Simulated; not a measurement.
A made-up structure of C2H4BN, singlet:

```tsv
atom	x (Å)	y (Å)	z (Å)
C1	-0.7261	1.2565	-0.1645
C2	0.0396	0.1790	-0.1156
B3	1.1283	-0.8536	-0.2977
N4	0.0474	-1.0775	0.5121
H5	-0.4322	2.0976	-0.7776
H6	-1.6519	1.3312	0.3949
H7	2.1290	-1.3363	-0.7001
H8	-1.1023	1.1238	0.8176
```

It is relaxed with PBE-D4/def2-SVP and then PBE0-D4/def2-TZVP. Atoms count as bonded within 1.22 times the sum of their covalent radii (H–H: 0.88 Å). The end point is not checked to be a true minimum.

Q: Does its bonding change? (Judge from chemistry; the calculation decides.)

A: Computed: Yes. Formed: none; broken: H6–H8.

Where it ends: The first stage lowers the energy by 4.37 eV in 19 steps. It ends as C₂H₄BN ([CH3][C]1[BH][N]1):
```
atom    x (Å)    y (Å)    z (Å)
  C1  -0.7984   1.2559   0.1039
  C2   0.0509   0.0696  -0.0720
  B3   1.1510  -0.8466  -0.2675
  N4  -0.2180  -1.2082  -0.1018
  H5  -0.6880   1.9166  -0.7596
  H6  -1.8474   0.9810   0.2284
  H7   2.2398  -1.2711  -0.4360
  H8  -0.4582   1.8234   0.9737
```

Labels in which every atom is bracketed show which atoms are joined, not bond orders.

For scale, one of the runs: PBE0-D4/def2-TZVP relaxation, 148 basis functions, launched by `dft run in.yaml --threads 2 --pin off --events-out ev --progress --plain --max-ram 4352MiB`. Hardware: 2 CPU threads of a Oxide Virtual Turin-like, shared host. Wall time about 7.5 s.
